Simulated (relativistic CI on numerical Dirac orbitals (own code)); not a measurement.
## Electric-dipole transitions in Fm59+

Method of calculation: Dirac-Coulomb-Breit CI, separate exchange-only KLI orbitals for each configuration, QED by a radiative potential, unscaled Slater integrals (own radial code, finite nucleus).

CI space (outside the closed core [Ar] 3d10): 4s2 4p6 4d5, 4s2 4p6 4d4 4f, 4s2 4p5 4d6, 4s 4p6 4d5 4f, 4p6 4d7, 4p5 4d8, 4s2 4p6 4d3 5s2, 4s2 4p6 4d2 4f 5s2, 4s 4p6 4d3 4f 5s2. Double excitations out of closed p, d and f shells are left out; levels of such configurations are missing from the list, as are those of other unlisted configurations, and high levels can miss mixing partners.

```
λ vac (Å)                    Lower                         Upper   A (s⁻¹)        gf  Branching (%)
   27.467   4s2 4p6 4d5 2D_5/2 [1]  4s2 4p6 4d4 4f 2F°_5/2 [106]  4.20e+12  2.85e+00           96.9
   27.555   4s2 4p6 4d5 2D_5/2 [1]  4s2 4p6 4d4 4f 2P°_3/2 [104]  4.14e+12  1.89e+00           91.9
   27.565   4s2 4p6 4d5 2D_5/2 [1]  4s2 4p6 4d4 4f 2F°_5/2 [103]  5.37e+12  3.67e+00           98.5
   27.698   4s2 4p6 4d5 2D_5/2 [1]      4s2 4p5 4d6 2D°_3/2 [98]  4.40e+12  2.02e+00           94.8
   27.779   4s2 4p6 4d5 2D_5/2 [1]      4s2 4p5 4d6 4F°_7/2 [95]  2.13e+12  1.97e+00           93.5
   27.827   4s2 4p6 4d5 2D_5/2 [1]   4s2 4p6 4d4 4f 2G°_7/2 [94]  2.18e+12  2.02e+00           89.6
   28.043   4s2 4p6 4d5 2D_5/2 [1]      4s2 4p5 4d6 4D°_7/2 [92]  3.29e+12  3.10e+00           89.2
   29.896   4s2 4p6 4d5 6S_5/2 [2]  4s2 4p6 4d4 4f 4D°_7/2 [162]  1.27e+12  1.36e+00           58.3
   30.314  4s2 4p6 4d5 2H_11/2 [5]  4s2 4p6 4d4 4f 2G°_9/2 [165]  9.30e+11  1.28e+00           53.9
   30.427   4s2 4p6 4d5 4G_7/2 [3]  4s2 4p6 4d4 4f 4D°_7/2 [162]  5.79e+11  6.43e-01           26.6
   32.996  4s2 4p6 4d5 2H_11/2 [5]     4s2 4p5 4d6 2G°_9/2 [124]  7.76e+11  1.27e+00           87.7
   33.306  4s2 4p6 4d5 2H_11/2 [5]    4s2 4p5 4d6 2H°_11/2 [118]  3.76e+11  7.51e-01           85.6
   33.510   4s2 4p6 4d5 2G_9/2 [6]     4s2 4p5 4d6 2G°_9/2 [121]  5.88e+11  9.89e-01           93.5
   33.606   4s2 4p6 4d5 6S_5/2 [2]      4s2 4p5 4d6 6P°_5/2 [99]  5.74e+11  5.83e-01           72.9
   33.622   4s2 4p6 4d5 4G_7/2 [3]     4s2 4p5 4d6 4G°_7/2 [111]  5.77e+11  7.83e-01           87.1
   33.647   4s2 4p6 4d5 2D_5/2 [1]      4s2 4p5 4d6 2D°_5/2 [46]  5.14e+11  5.24e-01           93.0
   34.180   4s2 4p6 4d5 6S_5/2 [2]      4s2 4p5 4d6 4D°_7/2 [92]  3.73e+11  5.23e-01           10.1
   34.390   4s2 4p6 4d5 4G_7/2 [3]      4s2 4p5 4d6 2G°_9/2 [96]  5.64e+11  9.99e-01           90.1
   34.396  4s2 4p6 4d5 2H_11/2 [5]    4s2 4p5 4d6 2I°_13/2 [100]  4.61e+11  1.14e+00           98.0
   34.452   4s2 4p6 4d5 2G_9/2 [6]    4s2 4p5 4d6 4G°_11/2 [105]  6.10e+11  1.30e+00           95.7
```

Terms are leading LS components. Brackets give the number of a level in order of energy, since labels repeat. The list gives strong lines, with weight on those to low levels, without lines whose two gauges differ by over a factor of 2.5, among the lowest 200 of 1946 levels, so that lines to higher ones, which can be the strongest, are missing. Levels whose partners in the same complex of configurations lie outside the list can be far off, and so can their lines. Rates are taken at the computed energies, electric ones in the length gauge.

At this charge energies of transitions that change n are usually good to better than 1 %, and those within a shell (Δn = 0) to a few per cent.

LS names give the leading component of a level, which can be under half, so a name can repeat, a term be missing and a line seem to break the LS rules.

Time and hardware: the calculation behind this needed 0.86 s (wall time) on one thread of Intel Xeon 6975P-C (Granite Rapids). The host was shared, so the time is rough.
